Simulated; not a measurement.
Molecular dynamics of H₄O₃Si

Input:

```yaml
crystal:
  periodic: [false, false, false]
  atoms:
    - { symbol: Si, position_ang: [-0.359022, -0.026436, 0.534329] }
    - { symbol: H, position_ang: [0.937933, -0.060869, 1.523598] }
    - { symbol: O, position_ang: [1.505946, 0.06817, 0.360432] }
    - { symbol: H, position_ang: [1.838003, -0.810381, 0.096025] }
    - { symbol: O, position_ang: [-0.931523, 1.319133, -0.234199] }
    - { symbol: H, position_ang: [-0.987263, 1.237971, -1.197852] }
    - { symbol: O, position_ang: [-0.623975, -1.338482, -0.474217] }
    - { symbol: H, position_ang: [-1.150396, -2.037608, -0.068816] }
basis:
  gaussian: { orbitals: "6-31G*" }
hamiltonian:
  xc: pbe0
  dispersion: d4
md:
  timestep: 0.5
  n_steps: 200
  ensemble: nve
  temperature: 300.0
  initial_velocities: maxwell_boltzmann
  seed: 10250
```

Launched with:

```bash
$ dft run input.yaml --threads 2 --pin off --max-ram 3072MiB --backend cpu --events-out ev --progress --plain --runs-dir out
```

It starts at the highest image of a converged band. Of that band: The profile has 2 maxima (images 2, 7) with wells between them (image 4): this band takes more than one step, which may be the mechanism or a detour left from its start path. Neighbouring images differ by up to 2.0 eV, so the band resolves the path poorly. A vibrational analysis at the climbing image gives one clearly imaginary mode, 1458i cm⁻¹: a first-order saddle point.

Output, in part (step lines, the closing report, with atoms numbered from 0):

```
md step     0: t =     0.00 fs  T =   300.0 K  F+E_penalty+E_count = -14073.37912102 eV  E_kin = 0.232668 eV  conserved = -14073.14645302 eV  (25 SCF iters)
md step     1: t =     0.50 fs  T =   297.3 K  F+E_penalty+E_count = -14073.37696310 eV  E_kin = 0.230561 eV  conserved = -14073.14640189 eV  (30 SCF iters)
md step     2: t =     1.00 fs  T =   290.6 K  F+E_penalty+E_count = -14073.37158195 eV  E_kin = 0.225360 eV  conserved = -14073.14622221 eV  (30 SCF iters)
md step     3: t =     1.50 fs  T =   283.5 K  F+E_penalty+E_count = -14073.36586809 eV  E_kin = 0.219873 eV  conserved = -14073.14599537 eV  (30 SCF iters)
md step     4: t =     2.00 fs  T =   280.6 K  F+E_penalty+E_count = -14073.36345459 eV  E_kin = 0.217651 eV  conserved = -14073.14580399 eV  (30 SCF iters)
md step     5: t =     2.50 fs  T =   285.9 K  F+E_penalty+E_count = -14073.36742020 eV  E_kin = 0.221720 eV  conserved = -14073.14570005 eV  (30 SCF iters)
md step     6: t =     3.00 fs  T =   301.4 K  F+E_penalty+E_count = -14073.37946000 eV  E_kin = 0.233768 eV  conserved = -14073.14569190 eV  (30 SCF iters)
md step     7: t =     3.50 fs  T =   327.5 K  F+E_penalty+E_count = -14073.39975176 eV  E_kin = 0.254005 eV  conserved = -14073.14574674 eV  (30 SCF iters)
[... lines left out ...]
Total energy: -14074.87795945 eV, -517.2422247149 hartree
Atom 0 at    -0.275923    -0.076974     0.527798 Å, force     0.617675     0.587023    -0.731796 eV/Å
Atom 1 at     0.335893    -0.291765     1.959696 Å, force    -2.572319     0.077610     0.001238 eV/Å
Atom 2 at     1.274037     0.177124     0.195344 Å, force     2.842151     0.299823    -1.640591 eV/Å
Atom 3 at     1.806282    -0.579969     0.451418 Å, force     0.478411     0.070469     0.083455 eV/Å
Atom 4 at    -0.852635     1.396233    -0.170026 Å, force     0.002202    -2.228560     0.169159 eV/Å
Atom 5 at    -0.491560     1.298236    -1.099123 Å, force    -0.497429     0.326084     1.226679 eV/Å
Atom 6 at    -0.684564    -1.437460    -0.393007 Å, force    -0.203710     0.277098     0.775243 eV/Å
Atom 7 at     0.062778    -2.071370    -0.464306 Å, force    -0.666981     0.590454     0.116613 eV/Å
Dipole moment:     0.302614    -0.543257     0.025137 e Å
```

The steps, from the saved trajectory:

| time (fs) | T (K) | potential energy less start (eV) | conserved less start (meV/atom) |
| --- | --- | --- | --- |
| 0 | 300 | 0.000 | 0.00 |
| 3 | 301 | 0.000 | 0.10 |
| 6 | 610 | -0.239 | 0.18 |
| 9 | 1745 | -1.120 | 0.08 |
| 12 | 3411 | -2.416 | -0.37 |
| 15 | 3865 | -2.768 | -0.39 |
| 18 | 3008 | -2.102 | -0.18 |
| 21 | 1978 | -1.302 | 0.01 |
| 24 | 1585 | -0.996 | -0.02 |
| 27 | 1493 | -0.929 | -0.43 |
| 30 | 931 | -0.485 | 0.57 |
| 33 | 2698 | -1.866 | -0.78 |
| 36 | 2723 | -1.881 | -0.20 |
| 39 | 2204 | -1.476 | 0.02 |
| 42 | 2394 | -1.623 | 0.05 |
| 45 | 3224 | -2.269 | -0.18 |
| 48 | 3375 | -2.393 | -1.03 |
| 51 | 1314 | -0.783 | 0.46 |
| 54 | 1247 | -0.736 | -0.21 |
| 57 | 1185 | -0.686 | 0.02 |
| 60 | 1678 | -1.068 | 0.03 |
| 63 | 2749 | -1.900 | -0.09 |
| 66 | 3821 | -2.734 | -0.45 |
| 69 | 3387 | -2.396 | -0.14 |
| 72 | 2088 | -1.387 | -0.03 |
| 75 | 942 | -0.497 | 0.08 |
| 78 | 543 | -0.187 | 0.15 |
| 81 | 1103 | -0.622 | 0.10 |
| 84 | 2367 | -1.604 | -0.10 |
| 87 | 3617 | -2.574 | -0.28 |
| 90 | 3698 | -2.638 | -0.31 |
| 93 | 2754 | -1.903 | -0.01 |
| 96 | 2312 | -1.560 | 0.01 |
| 99 | 2333 | -1.579 | -0.28 |

All steps were run. The conserved energy stayed within 1.1 meV per atom of its start (net change -0.44 meV per atom), so the integration is sound. The kinetic energy rose, since the run started high on the potential surface and went downhill. A run of 0.1 ps of so small a system gives no equilibrium averages. The orbitals stay closed-shell, which can raise the energy where a bond breaks towards radicals; this wasn't checked here.

Between its relaxed ends the band would form H2–O3 and break Si1–H2, Si1–O3. These pairs go: H2–O3 1.30 → 2.05 Å, Si1–H2 1.63 → 1.57 Å, Si1–O3 1.88 → 1.61 Å. In the last frame they stand as before the step (other bonds may differ from the relaxed reactants and products). These pairs come and go: their bonding changes 8 times, last at 98 of 100 fs, so the outcome isn't settled. It ends as one piece, H4O3Si. Pairs count as bonded within 1.25 times the sum of covalent radii (0.12 Å more for H–H).

Last frame:

```xyz
8
Properties=species:S:1:pos:R:3
Si -0.276 -0.077 0.528
H 0.336 -0.292 1.960
O 1.274 0.177 0.195
H 1.806 -0.580 0.451
O -0.853 1.396 -0.170
H -0.492 1.298 -1.099
O -0.685 -1.438 -0.393
H 0.063 -2.071 -0.464
```

The run took 3.7 min on 2 threads of Arm Neoverse V2 (shared host), peak memory 0.13 GiB.
